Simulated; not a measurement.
Results of a calculation; reference values are marked as such.
Pm8+, 53 electrons, occupied as [Kr] 4d10 4f3 5s2 5p2. Code: a radial shooting solver on a logarithmic mesh with Libxc functionals. Model: scalar-relativistic Kohn-Sham, LDA (Slater exchange, Perdew-Wang correlation), spin-polarised, spherical densities, point nucleus; open shells are filled with parallel spins first (spin-orbit coupling, left out, can overturn this in heavy ions).

Local quantities along the radius. ELF = 1/(1 + alpha^2) is the electron localisation function; alpha = (tau - tau_W)/tau_unif compares the Pauli kinetic energy density with that of the uniform gas (summed over spins). tau is taken from the large components.

| r (bohr) | ELF | alpha |
|---|---|---|
| 0.001624 | 0.999 | 0.02517 |
| 0.002131 | 0.999 | 0.02700 |
| 0.00282 | 0.999 | 0.03015 |
| 0.003701 | 0.999 | 0.03513 |
| 0.004858 | 0.998 | 0.04328 |
| 0.006377 | 0.997 | 0.05714 |
| 0.00837 | 0.993 | 0.08223 |
| 0.01099 | 0.983 | 0.1315 |
| 0.01442 | 0.947 | 0.2369 |
| 0.01893 | 0.816 | 0.4752 |
| 0.02504 | 0.515 | 0.9711 |
| 0.03287 | 0.328 | 1.431 |
| 0.04315 | 0.421 | 1.173 |
| 0.05664 | 0.663 | 0.7131 |
| 0.07434 | 0.743 | 0.5888 |
| 0.09758 | 0.559 | 0.8882 |
| 0.1281 | 0.337 | 1.403 |
| 0.1681 | 0.531 | 0.9405 |
| 0.2224 | 0.748 | 0.5801 |
| 0.292 | 0.555 | 0.8962 |
| 0.3832 | 0.213 | 1.922 |
| 0.503 | 0.613 | 0.7953 |
| 0.6603 | 0.730 | 0.6083 |
| 0.8667 | 0.468 | 1.066 |
| 1.138 | 0.328 | 1.433 |
| 1.493 | 0.542 | 0.9186 |
| 1.976 | 0.478 | 1.044 |
| 2.593 | 0.086 | 3.268 |
| 3.404 | 0.001 | 26.48 |

On this mesh the ELF has minima near r = 0.033, 0.13, 0.38, 1.1 bohr, which separate the shells, and maxima near 0.074 (0.74), 0.22 (0.75), 0.58 (0.73), 1.7 (0.58).

The calculation behind this needed 0.33 s of wall time on one thread (processor not recorded).
